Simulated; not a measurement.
Input:

```yaml
crystal:
  periodic: [false, false, false]
  atoms:
    - { symbol: Sn, position_ang: [-0.066095, 0.0, 0.023894] }
    - { symbol: H, position_ang: [0.054286, 0.0, 1.738566] }
    - { symbol: Cl, position_ang: [2.192928, 0.0, -0.774389] }
    - { symbol: H, position_ang: [-0.773759, 1.434839, -0.604685] }
    - { symbol: H, position_ang: [-0.773759, -1.434839, -0.604685] }
basis:
  gaussian: { orbitals: def2-SVPD }
hamiltonian:
  xc: pbe
  dispersion: d4
md:
  timestep: 0.5
  n_steps: 150
  ensemble: nve
  temperature: 200.0
  initial_velocities: maxwell_boltzmann
  seed: 153790
```

Launched with:

```bash
$ dft run input.yaml --threads 1 --pin off --max-ram 2048MiB --backend cpu --events-out ev --progress --plain --runs-dir out
```

Hardware: 1 thread of Arm Neoverse V1, on a shared host.

Q: Roughly how long does this run take, and how much memory?

A: 4.8 min, with a peak of 0.14 GiB, for 151 ionic steps.
